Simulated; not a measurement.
PBE against CCSD(T) for [NbH4]+, multiplicity 1. Each level is taken at its own relaxed geometries (where no basis is named, def2-TZVP with def2 ECPs; no orbitals frozen; DFT functionals carry a dispersion term only where D3 is named).

The structure compared is the lowest at CCSD(T) among those that both levels reach and that pass the checks made (modes over 15 cm⁻¹, clear bonding, no singlet with degenerate open orbitals and, where defined, T1 under 0.022 for singlets or 0.03 for open shells and <S²> within 0.1 of the pure value). Its geometry at CCSD(T):

```xyz
5

Nb     0.0000     0.0000    -0.0003
H     -0.0001     0.0000     1.7258
H      1.6276     0.0000    -0.5752
H     -0.8137     1.4095    -0.5753
H     -0.8137    -1.4095    -0.5753
```
Charge +1, spin multiplicity 1.

```csv
quantity,HF,PBE,MP2,CCSD(T),PBE − CCSD(T)
four-coordinate with largest angles of 105° and 105° (C4v) above tetrahedral (Td) [sorted bond angles differing by up to 41°] (kcal/mol),11.5,0.5,-2.5,2.0,-1.5
mean Nb–H bond (Å),1.714,1.734,1.715,1.726,+0.008
highest mode (cm⁻¹),2088,1902,2030,1950,-48
harmonic zero-point energy (kcal/mol),16.46,15.04,15.85,15.26,-0.22
```

From some starts the two end differently, for example:
- square planar: PBE gives same bonds, tetrahedral (Td minimum, after following an imaginary mode); CCSD(T) gives same bonds, four-coordinate with largest angles of 105° and 105° (C4v minimum, after following an imaginary mode, +2.0 kcal/mol above the structure compared). CCSD(T) reaches the first structure from another start.

Energy differences are electronic, without zero-point terms. The ab initio and DFT runs are restricted. Only some starts were tried; other isomers or loose complexes may lie lower. Modes are matched by rank, not by symmetry. 

CCSD(T) is a level with limits of its own, so these are differences from it and not errors. Differences are taken before rounding.
Like structures have the same bonds, angles within 12° and torsions within 30°; open shells and d-metal species must also agree within 0.045 Å and 12 % in the top mode, and such a diatomic may not be both longer by over 0.015 Å and stiffer by over 3 % at one level, to screen out the grossest mismatches of electronic state.
CCSD(T): Frozen orbitals beyond the core potentials: 0.
Bonds are judged by distance (1.2 times the sum of covalent radii, 1.32 for bridging hydrogen, 1.5 where pieces are held stiffly; atoms across a flat four-ring of two O, N, S or halogen bridges, and doubly bridged s-block atoms, are not joined).
